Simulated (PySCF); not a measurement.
Field gradients from PBE0/pcSseg-1 densities (PySCF, non-relativistic) at GFN2-xTB geometries, isolated species, one conformer each; χzz is the principal value of largest magnitude, with Q(14N) = 0.02044 b, Q(33S) = −0.0678 b. GFN2-xTB bond lengths can be off by several hundredths of an ångström, more for odd bonds, and the gradients follow them. With a basis this small, the couplings can be 20 % off.

Problem. These 14N couplings (χzz in MHz, η) are listed in rising order: (-6.351, 0.03); (-5.949, 0.02); (-5.575, 0.05); (-4.978, 0.79); (-4.562, 0.29); (-4.030, 0.63). Assign them to: the tertiary amine nitrogen of `CN(C)[C@H]1CC[Si]1(P)P`; the nitrogen bridging silicon atoms of `[SiH3]CN([SiH3])[SiH3]`; the silicon-bound nitrogen of `C[SiH2][SiH2][SiH2]N`; N7 (C=N nitrogen) in `[CH2:1]=[N:2][CH2:3][C@H:4]([CH3:5])[SiH2:6][N:7]=[CH2:8]`; the cyano nitrogen of `C[Si@](O)([SiH3])C#N`; N2 (tertiary amine nitrogen) in `[CH3:1][N:2]([CH3:3])[C@@H:4]1[CH:5]=[N:6][SiH2:7][CH2:8]1`.

Solution. -6.351 MHz, η 0.03: N2 (tertiary amine nitrogen) in `[CH3:1][N:2]([CH3:3])[C@@H:4]1[CH:5]=[N:6][SiH2:7][CH2:8]1`; -5.949 MHz, η 0.02: the tertiary amine nitrogen of `CN(C)[C@H]1CC[Si]1(P)P`; -5.575 MHz, η 0.05: the cyano nitrogen of `C[Si@](O)([SiH3])C#N`; -4.978 MHz, η 0.79: N7 (C=N nitrogen) in `[CH2:1]=[N:2][CH2:3][C@H:4]([CH3:5])[SiH2:6][N:7]=[CH2:8]`; -4.562 MHz, η 0.29: the silicon-bound nitrogen of `C[SiH2][SiH2][SiH2]N`; -4.030 MHz, η 0.63: the nitrogen bridging silicon atoms of `[SiH3]CN([SiH3])[SiH3]`.

Problem. Rank these 33S sites by the size of the quadrupole coupling, smallest first.
A. The sulfur bonded to C and Si of `C=C(Cl)[C@@H]1C[C@@H]1S[SiH3]`
B. The sulfur bonded to C and Si of `C=C/C(C)=C(/Cl)S[SiH3]`
C. The thiocarbonyl sulfur of `[SiH3]CC(=S)C1(Cl)CC1`

Solution. B (35.78 MHz), A (37.49 MHz), C (42.93 MHz).

All sites together:

```
nucleus                                                                                        site  Vzz (au)     η  χzz (MHz)
    14N                                       the tertiary amine nitrogen of CN(C)[C@H]1CC[Si]1(P)P    -1.239  0.02     -5.949
    14N                               the nitrogen bridging silicon atoms of [SiH3]CN([SiH3])[SiH3]    -0.839  0.63     -4.030
    14N                                          the silicon-bound nitrogen of C[SiH2][SiH2][SiH2]N    -0.950  0.29     -4.562
    14N              N7 (C=N nitrogen) in [CH2:1]=[N:2][CH2:3][C@H:4]([CH3:5])[SiH2:6][N:7]=[CH2:8]    -1.037  0.79     -4.978
    14N                                                  the cyano nitrogen of C[Si@](O)([SiH3])C#N    -1.161  0.05     -5.575
    14N  N2 (tertiary amine nitrogen) in [CH3:1][N:2]([CH3:3])[C@@H:4]1[CH:5]=[N:6][SiH2:7][CH2:8]1    -1.322  0.03     -6.351
    33S                                     the sulfur bonded to C and Si of C=C/C(C)=C(/Cl)S[SiH3]     2.246  0.86     -35.78
    33S                              the sulfur bonded to C and Si of C=C(Cl)[C@@H]1C[C@@H]1S[SiH3]    -2.353  0.85      37.49
    33S                                            the thiocarbonyl sulfur of [SiH3]CC(=S)C1(Cl)CC1    -2.695  0.09      42.93
```

Timing: 9 timed runs behind this (PBE0/pcSseg-1 NMR shielding; inputs of 13 to 24 atoms) needed 17 s to 2.1 min of wall time each (median 51 s), on one thread of various Arm Neoverse processors. The hosts were shared with other jobs.
